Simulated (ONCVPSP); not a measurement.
actinium ONCV: all-electron and pseudo phase curves

- Element: Ac
- Generator: ONCVPSP 4.0.1
- Type: optimised norm-conserving Vanderbilt (ONCV)
- Functional: PBEsol
- Relativity: scalar-relativistic
- Frozen core: [Xe] 4f14 5d10
- Valence charge: 11
- Reference configuration: 6s2 6p6 6d1 7s2
- Partial waves: 6s+7s: rc 2.80 bohr, ncon 5, nbas 8, qcut 3.8 1/bohr, 2 projectors; 6p: rc 2.05 bohr, ncon 3, nbas 8, qcut 4.6 1/bohr, 1 projector; 6d: rc 4.00 bohr, ncon 4, nbas 8, qcut 3.7 1/bohr, 2 projectors, debl 3.9 Ha; f scattering state at 0.17 Ha: rc 4.00 bohr, ncon 4, nbas 7, qcut 2.2 1/bohr, 2 projectors, debl 1 Ha
- Local potential: polynomial inside 1.90 bohr (lpopt 3, dvloc0 6 Ha)
- Core correction: Teter function, fcfact 5, rcfact 1.25

In the f channel the program set the typed energies aside and used 0.000, 1.000 Ha.

The phase is arctan(r·R′/R) of the radial function R(r), unwrapped; energies in Ha, scanned from -3 to 5 Ha. A pole is an energy at which the radial function vanishes at the test radius. The pseudo phase is shifted by a multiple of π to meet the all-electron one at the reference energy, and phase errors are pseudo minus all-electron; the curves can meet again beyond the range given. Levels narrower than the energy grid can be missing from the lists of poles. Where the grid stepped over a known ghost or core level, its pole and its step of π were put in at the level’s energy.

```json
{"channel": "s", "radius (bohr)": "2.85", "reference energy (Ha)": "-0.15", "poles, all-electron": "-1.41, 1.91", "poles, pseudo": "-1.41, 1.86", "unbroken range about the reference energy with phases within 0.05 rad": "below 2.8", "phase error 1 Ha above the reference energy (rad)": "-0.002"}
{"channel": "p", "radius (bohr)": "2.08", "reference energy (Ha)": "-0.74", "poles, all-electron": "0.75", "poles, pseudo": "0.66", "unbroken range about the reference energy with phases within 0.05 rad": "below 1.7", "phase error 1 Ha above the reference energy (rad)": "-0.006"}
{"channel": "d", "radius (bohr)": "4.06", "reference energy (Ha)": "-0.08", "poles, all-electron": "-2.94, 0.10, 1.59, 3.95", "poles, pseudo": "0.11, 1.55, 3.94", "unbroken range about the reference energy with phases within 0.05 rad": "-2.9 to 0.3", "phase error 1 Ha above the reference energy (rad)": "+0.104"}
{"channel": "f", "radius (bohr)": "4.06", "reference energy (Ha)": "0.00", "poles, all-electron": "0.04, 1.06, 2.81", "poles, pseudo": "0.04, 1.06, 3.68", "unbroken range about the reference energy with phases within 0.05 rad": "below 0.2", "phase error 1 Ha above the reference energy (rad)": "-0.000"}
```

Phases in the p channel:

| E (Ha) | all-electron | pseudo |
| --- | --- | --- |
| -2.98 | 1.213 | 1.207 |
| -2.54 | 1.129 | 1.121 |
| -2.10 | 0.969 | 0.958 |
| -1.66 | 0.583 | 0.566 |
| -1.22 | -0.349 | -0.358 |
| -0.78 | -1.063 | -1.063 |
| -0.34 | -1.333 | -1.335 |
| 0.10 | -1.462 | -1.467 |
| 0.54 | -1.541 | -1.551 |
| 0.98 | -1.601 | -1.618 |
| 1.42 | -1.654 | -1.685 |
| 1.86 | -1.711 | -1.771 |
| 2.30 | -1.782 | -1.918 |
| 2.74 | -1.891 | -2.319 |
| 3.18 | -2.108 | -3.597 |
| 3.62 | -2.710 | -4.277 |
| 4.06 | -3.780 | -4.474 |
| 4.50 | -4.250 | -4.565 |
| 4.94 | -4.427 | -4.620 |

Time and hardware: the ONCVPSP run behind this took 6.5 s of wall time on one thread (processor not recorded).
